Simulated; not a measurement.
`[SiH3]BCl` + `OC(F)(F)F` → `FC(F)(F)OBCl` + SiH₄  (cleavage of the B–Si bond)

Isolated molecules relaxed with PBE0-D4/def2-TZVP; ΔE leaves out vibrations. CBS: MP2 limit from def2 TZ/QZ plus the TZ coupled-cluster correction, frozen cores. This one scheme is used for every species. DFT in def2-TZVPP. B3LYP here is the variant with VWN-RPA as its local correlation; programs differ in this. Each species was taken in one conformer, which may not be the lowest.

| level | ΔE (kJ/mol) | difference from CCSD(T)/CBS |
| --- | --- | --- |
| PBE-D4 | -127.3 | 10.9 |
| r2SCAN-D4 | -139.5 | -1.3 |
| PBE0-D4 | -130.8 | 7.4 |
| B3LYP-D4 | -141.8 | -3.6 |
| ωB97X-V | -139.9 | -1.7 |
| ωB97M-V | -144.1 | -5.9 |
| B2PLYP | -144.0 | -5.8 |
| PBE | -126.7 | 11.5 |
| r2SCAN | -139.1 | -0.9 |
| PBE0 | -130.3 | 7.9 |
| B3LYP | -141.1 | -2.9 |
| HF/def2-TZVPP | -152.7 | -14.5 |
| MP2/def2-TZVPP | -146.0 | -7.8 |
| SCS-MP2/def2-TZVPP | -146.9 | -8.7 |
| CCSD/def2-TZVPP | -142.2 | -4.0 |
| CCSD(T)/def2-TZVPP | -141.5 | -3.3 |
| HF/def2-QZVPP | -153.8 | -15.6 |
| MP2/def2-QZVPP | -144.5 | -6.3 |
| SCS-MP2/def2-QZVPP | -145.3 | -7.1 |
| HF/CBS(def2) | -154.0 | -15.8 |
| MP2/CBS(def2) | -142.7 | -4.5 |
| CCSD/CBS(def2) | -138.9 | -0.7 |
| CCSD(T)/CBS | -138.2 | 0 |

Largest T1 diagnostic among the species: 0.014.

In def2-TZVPP, CCSD(T) changes the Hartree–Fock value by +11.2 kJ/mol (the triples alone add +0.6 kJ/mol) and MP2 changes it by +6.7 kJ/mol. From PBE to PBE0 (25 % exact exchange), in def2-TZVPP and without D4, ΔE moves by −3.6 kJ/mol.

CCSD(T)/CBS has its own doubt, a few kJ/mol and more with outer-core shells, so smaller differences from it don't rank the levels.

Wall-clock times of runs on species here (5 to 8 atoms): PBE-D4/def2-TZVPP single point (4 runs), 0.6 to 3.2 s each on 2 threads; B97M-V/def2-TZVPP single point (3 runs), 2 to 6.5 s each on 2 threads; CCSD(T)/def2-TZVPP single point (4 runs), 1 to 26 s each on 2 threads, plus one NVIDIA H100 GPU for 2 of the runs; PBE0-D4/def2-TZVP vibrational analysis (3 runs), 9 to 60 s each on 2 threads. The processor was AMD EPYC 7R13 (where recorded). Some hosts and some GPUs were shared, so the times are rough. The program was a development build.
